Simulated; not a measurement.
Calculated with an electronic-structure code (gas phase, PBE0-D4/def2-TZVP geometries, no zero-point term in ΔE). CCSD(T)/CBS adds triple-zeta CCSD(T) − MP2 to the extrapolated MP2 energy (def2 sets, frozen cores). This one scheme is used for every species. DFT in def2-TZVPP. Scalar relativity is left out up to krypton. One conformer a species, not always the lowest.

Consider the cleavage of the Zn–B bond: `[BH2][Zn][F]` + CH₃SH → `C[S][Zn][F]` + BH₃.

`[BH2][Zn][F]`:

```xyz
5

B     0.053   -0.451   -0.795
Zn   -0.065    0.551    0.971
F    -0.168    1.418    2.499
H    -0.448   -1.527   -0.938
H     0.628    0.009   -1.737
```

CH₃SH:

Z-matrix (Å, degrees):
```
C
S 1 1.806
H 1 1.089 2 111.5
H 1 1.089 2 111.5 3 -123.8
H 1 1.090 2 106.2 3 118.1
H 2 1.342 1 97.1 3 61.9
```

`C[S][Zn][F]`:

```xyz
7

C     0.942    0.635   -0.220
S    -0.846    0.990   -0.135
Zn   -1.667   -0.927    0.347
F    -2.358   -2.486    0.741
H     1.176   -0.083   -1.004
H     1.421    1.583   -0.465
H     1.332    0.288    0.735
```

BH₃:

```xyz
4

B     0.000    0.000    0.000
H     0.137    1.179    0.122
H     0.140   -0.718    0.943
H    -0.277   -0.462   -1.065
```

CCSD(T)/CBS gives -0.84 eV.

(1) Another level gave -0.72 eV. Which?
A. LDA (SPW92)/def2-TZVPP
B. PBE-QIDH/def2-TZVPP
C. revPBE/def2-TZVPP
D. LC-ωPBE/def2-TZVPP

(2) What do rigid-rotor, harmonic-oscillator terms from PBE0-D4/def2-TZVP frequencies (298.15 K, 1 bar) make of the CCSD(T)/CBS value? (An estimate is asked.)

Largest T1 diagnostic among the species: 0.016.

## Answers

(1) D. LC-ωPBE -0.72, revPBE -0.65, PBE-QIDH -0.82, LDA (SPW92) -0.61 eV.

(2) The calculation gave: ΔZPE = -0.01 eV, ΔH = -0.83 eV, ΔS = -10 J/(mol·K), ΔG = -0.80 eV.

At CCSD(T), def2-SVP lies +0.12 eV from the extrapolated value and def2-TZVPP +0.07 eV. In def2-TZVPP, CCSD(T) changes the Hartree–Fock value by +0.19 eV (the triples alone add +0.00 eV) and MP2 by +0.12 eV. The D4 term adds −0.04 eV with B3LYP and −0.02 eV with PBE0; it sums over pairs of atoms, weighted by their polarisabilities, and B3LYP, whose exchange is more repulsive, gets the larger term.

B3LYP here is the variant with VWN-RPA as its local correlation; programs differ in this.

Wall-clock times of runs on species here (4 to 7 atoms): CCSD(T)/def2-SVP single point (2 runs), 0.2 to 0.3 s each; PBE0-D4/def2-TZVPP single point (4 runs), 0.35 to 2.2 s each; CCSD(T)/def2-TZVPP single point (2 runs), 0.85 to 1.4 s each; LC-wPBE/def2-TZVPP single point (3 runs), 0.4 to 1.8 s each; PBE0-D4/def2-TZVP relaxation (4 runs), 2 to 31 s each; PBE0-D4/def2-TZVP vibrational analysis (4 runs), 3.5 to 71 s each. They ran on 2 to 4 threads of Arm Neoverse V2 or Intel Xeon 6975P-C (where recorded). Some hosts were shared, and the program was a development build.
